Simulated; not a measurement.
Np51+, configuration [Kr] 4d6. Calculated with a radial shooting solver on a logarithmic mesh with Libxc functionals: Dirac Kohn-Sham, exchange-only PBE, spin-unpolarised, spherical densities, finite nucleus; open shells fill j = l - 1/2 first; Fermi nuclear charge, rms radius 5.7436 fm.

Unscreened Slater integrals over Kohn-Sham orbitals (eV). Large and small components are both included. Empty in this configuration: 5s1/2.

\begin{tabular}{lr}
integral & value \\ \hline
F0(4d5/2,4d5/2) & 78.897 \\
F2(4d5/2,4d5/2) & 40.009 \\
F4(4d5/2,4d5/2) & 27.270 \\
F0(4d5/2,4d3/2) & 79.844 \\
F2(4d5/2,4d3/2) & 40.367 \\
G2(4d5/2,4d3/2) & 39.999 \\
G4(4d5/2,4d3/2) & 27.279 \\
F0(4d5/2,4p3/2) & 78.051 \\
F2(4d5/2,4p3/2) & 39.637 \\
G1(4d5/2,4p3/2) & 48.530 \\
G3(4d5/2,4p3/2) & 31.285 \\
F0(4d5/2,4p1/2) & 81.571 \\
G3(4d5/2,4p1/2) & 32.804 \\
F0(4d5/2,5s1/2) & 56.683 \\
G2(4d5/2,5s1/2) & 6.7154 \\
F0(4d3/2,4d3/2) & 80.845 \\
F2(4d3/2,4d3/2) & 40.821 \\
F0(4d3/2,4p3/2) & 78.950 \\
F2(4d3/2,4p3/2) & 39.871 \\
G1(4d3/2,4p3/2) & 47.923 \\
G3(4d3/2,4p3/2) & 31.023 \\
F0(4d3/2,4p1/2) & 82.654 \\
G1(4d3/2,4p1/2) & 52.859 \\
F0(4d3/2,5s1/2) & 57.013 \\
G2(4d3/2,5s1/2) & 6.4715 \\
F0(4p3/2,4p3/2) & 77.502 \\
F2(4p3/2,4p3/2) & 40.010 \\
F0(4p3/2,4p1/2) & 80.825 \\
G2(4p3/2,4p1/2) & 39.316 \\
F0(4p3/2,5s1/2) & 56.457 \\
G1(4p3/2,5s1/2) & 6.1421 \\
F0(4p1/2,4p1/2) & 84.896 \\
F0(4p1/2,5s1/2) & 57.668 \\
G1(4p1/2,5s1/2) & 5.9152 \\
F0(5s1/2,5s1/2) & 48.088 \\
\end{tabular}

The run behind this needed 0.09 s of wall time on one thread (processor not recorded).
